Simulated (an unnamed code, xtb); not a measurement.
Stretching the Se3–H4 bond in H2SeZn (SMILES [ZnH][SeH]) (multiplicity 1 held, fragments rigid). Energies count from the point at 1.474 Å.
Geometry at that point (charge 0, multiplicity 1):
```csv
atom,x (Å),y (Å),z (Å)
Zn,-0.7092,-0.5098,-0.8288
H,-1.6137,-1.1646,-1.8828
Se,0.6540,0.5053,0.7407
H,0.6550,-0.7187,1.5618
```

| level | energy at R = 4.716 Å (kcal/mol) | cost |
|---|---|---|
| GFN2-xTB | 83.10 | - |
| R-HF/def2-SVP | 173.36 | - |
| U-HF/def2-SVP | 58.11 | - |
| R-SCS-MP2/def2-SVP | 82.44 | - |
| U-SCS-MP2/def2-SVP | 78.62 | - |
| R-CCSD/def2-SVP | 90.16 | - |
| U-CCSD/def2-SVP | 78.76 | - |
| R-CCSD(T)/def2-SVP | 71.07 | - |
| U-CCSD(T)/def2-SVP | 79.53 | - |
| R-CCSDT/def2-SVP | 80.03 | - |
| R-CCSDT(Q)/def2-SVP | 79.19 | - |
| CASSCF(4,3)/def2-SVP | 71.00 | - |
| FIC-MRCISD on CASSCF(4,3)/def2-SVP | 78.19 | - |
| FIC-MRCISD+Q on CASSCF(4,3)/def2-SVP | 79.30 | ×1 |

The rows run from 58.11 (U-HF/def2-SVP) to 173.36 kcal/mol (R-HF/def2-SVP). In def2-SVP the value moves R-HF 173.36, R-CCSD 90.16, R-CCSD(T) 71.07, a shift of -102.29 from R-HF to R-CCSD(T). With the bond this far broken, R-CCSD ends too high and R-CCSD(T) falls too low, which is a failure of these methods on a closed-shell reference and not the bond's true energy: U-CCSD(T) gives 79.53, R-CCSDT(Q) 79.19 and FIC-MRCISD+Q 79.30 kcal/mol.

Restricted levels (R-, RO-) in cc, def2 and unpolarised 6-31G sets keep to the state of the molecule at rest. Unrestricted levels (U-) break spin symmetry where that is lower. Active spaces are followed from a long bond inwards. Levels need not reach the same state.

Cores are frozen in the correlated methods. Filled d and f shells under p-block atoms count as core.

Doubts at one or more of the structures used: a restricted determinant that unrestricted orbitals would lower (R-HF/def2-SVP, R-SCS-MP2/def2-SVP, R-CCSD/def2-SVP, R-CCSD(T)/def2-SVP, R-CCSDT/def2-SVP, R-CCSDT(Q)/def2-SVP); a spin-contaminated determinant (U-HF/def2-SVP, U-SCS-MP2/def2-SVP, U-CCSD/def2-SVP, U-CCSD(T)/def2-SVP); other coupled-cluster roots lie near (R-CCSD/def2-SVP, R-CCSD(T)/def2-SVP, R-CCSDT/def2-SVP, R-CCSDT(Q)/def2-SVP); active orbitals that take no part (CASSCF(4,3)/def2-SVP, FIC-MRCISD on CASSCF(4,3)/def2-SVP, FIC-MRCISD+Q on CASSCF(4,3)/def2-SVP).

Run with the unnamed code with Gaussian orbitals; xtb for the GFN methods.  The GFN methods have no spin term and hold the electronic entropy of 300 K.

Costs are rough ratios of core time to FIC-NEVPT4(SD) on CASSCF(4,3)/def2-SVP (about 4 s over the structures, on one shared machine); a dash marks a level with no comparable run of its own.
